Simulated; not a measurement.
Al3+, 10 electrons, occupied as [Ne]. All-electron calculation, scalar-relativistic Kohn-Sham, PBE, spin-polarised, spherical densities, point nucleus. Program: a radial shooting solver on a logarithmic mesh with Libxc functionals.

Normalised radial functions P(r) = r R(r), r in bohr:

| r | 1s | 2p |
|---|---|---|
| 0.007075 | 0.5928 | 0.0034 |
| 0.008642 | 0.7088 | 0.0050 |
| 0.01056 | 0.8438 | 0.0074 |
| 0.01289 | 0.9988 | 0.0108 |
| 0.01587 | 1.1820 | 0.0160 |
| 0.01939 | 1.3781 | 0.0233 |
| 0.02368 | 1.5907 | 0.0337 |
| 0.02892 | 1.8139 | 0.0485 |
| 0.03561 | 2.0466 | 0.0704 |
| 0.04349 | 2.2564 | 0.0998 |
| 0.05312 | 2.4333 | 0.1401 |
| 0.06489 | 2.5547 | 0.1943 |
| 0.07989 | 2.5961 | 0.2687 |
| 0.09758 | 2.5323 | 0.3606 |
| 0.1192 | 2.3542 | 0.4738 |
| 0.1456 | 2.0652 | 0.6075 |
| 0.1792 | 1.6727 | 0.7629 |
| 0.2189 | 1.2523 | 0.9179 |
| 0.2674 | 0.8463 | 1.0625 |
| 0.3266 | 0.5055 | 1.1760 |
| 0.3989 | 0.2601 | 1.2356 |
| 0.4911 | 0.1076 | 1.2211 |
| 0.5998 | 0.0368 | 1.1273 |
| 0.7326 | 0.0097 | 0.9640 |
| 0.8948 | 0.0019 | 0.7550 |
| 1.102 | 0.0002 | 0.5251 |
| 1.346 | 0.0000 | 0.3274 |
| 1.644 | 0.0000 | 0.1762 |
| 2.007 | 0.0000 | 0.0789 |

1s: eigenvalue -1546.8 eV, 0 radial nodes, <r> = 0.120 bohr, 90 % of the charge inside 0.215 bohr. 2p: eigenvalue -104.14 eV, 0 radial nodes, <r> = 0.597 bohr, 90 % of the charge inside 1.01 bohr.

Run time: the run behind this took 0.08 s of wall time on one thread (processor not recorded).
